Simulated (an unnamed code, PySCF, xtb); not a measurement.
Energy difference 2 R1 → P1, each structure at its B3LYP-D3(BJ)/def2-SVP stationary point, reached from a drawn start (curvature not checked).
R1: AlI3 (SMILES [I][Al]([I])[I]), charge 0, multiplicity 1.
P1: Al2I6 (SMILES [I][Al-]1([I])[I+][Al-]([I])([I])[I+]1), charge 0, multiplicity 1.

P less R. No zero-point or thermal terms; no spin–orbit coupling.

Cores are frozen in the correlated methods. In cc and def2 sets filled d and f shells under p-block atoms count as core.

Codes used: unnamed code (Gaussian basis) for Hartree–Fock, density functionals and correlated methods; PySCF for the D3/D4 terms; xtb for the GFN methods. No computed number here is a measurement. Elements past Kr take the def2 small-core potentials, without spin–orbit coupling.

```tsv
level	reaction energy (kJ/mol)
GFN1-xTB	-117.6
HF/def2-QZVPP	-34.4
BLYP/def2-TZVPP	-38.8
r2SCAN-D3(BJ)/def2-TZVPP	-106.1
B3LYP-D3(BJ)/def2-TZVPP	-110.4
wB97X-V/def2-TZVPP	-107.6
SCS-MP2/def2-SVP	-75.9
SCS-MP2/def2-QZVPP	-98.9
CCSD/def2-SVP	___
```

Q: Some entries are withheld; supply them.

A: 
- CCSD/def2-SVP, reaction energy (kJ/mol): -70.4

The unnamed code is a first-principles code.
